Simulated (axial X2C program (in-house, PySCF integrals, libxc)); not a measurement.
Photoelectron levels of DsCl⁻ by EOM-IP-CCSD

Calculated with an in-house all-electron X2C program for linear molecules (integrals from PySCF): two-component X2C with atomic mean-field Coulomb and Gaunt terms, Gaussian nuclei, basis Ds dyall-acv3z, Cl dyall-av3z with contracted cores.

R = 2.570 Å (1.045 times 2.459 Å, the PBE0 minimum at charge -1 for the lowest determinant).

Vertical detachment energies of DsCl⁻ to the states of DsCl:

| Ω of DsCl | vertical detachment energy (eV) | above lowest (cm⁻¹) | ionised spinor | one-hole weight |
| --- | --- | --- | --- | --- |
| 3/2 | 3.323 | 0 | 59% Ds dπ, 27% Ds dδ, 10% Cl pπ | 0.90 |
| 5/2 | 3.338 | 123 | 100% Ds dδ | 0.89 |

This point took 33 s on 1 thread of Intel(R) Xeon(R) Processor @ 2.30GHz, with other jobs on the host.

Reference electrons by ω block (each with its −ω partner): 1/2: 35, 3/2: 19, 5/2: 8, 7/2: 2. 18 electrons of DsCl⁻ correlated (inner shells frozen), 94 natural virtual spinors (a truncated set); levels can be off by some tenths of an eV. Roots sought by Ω: (1/2: 4, 3/2: 3, 5/2: 1); rows need 60 % one-particle weight and stop where some Ω has no more roots. Missing are any skipped roots, higher Ω and states of a further excitation; these come out far too high here and may in truth be low or lowest. T1 of the reference 0.024 (Lee–Taylor). Number of frozen shells: Ds 6 s, 5 p, 3 d, 2 f; Cl 2 s, 1 p. The closed-shell reference lies 0.18 eV above the lowest PBE0 determinant.
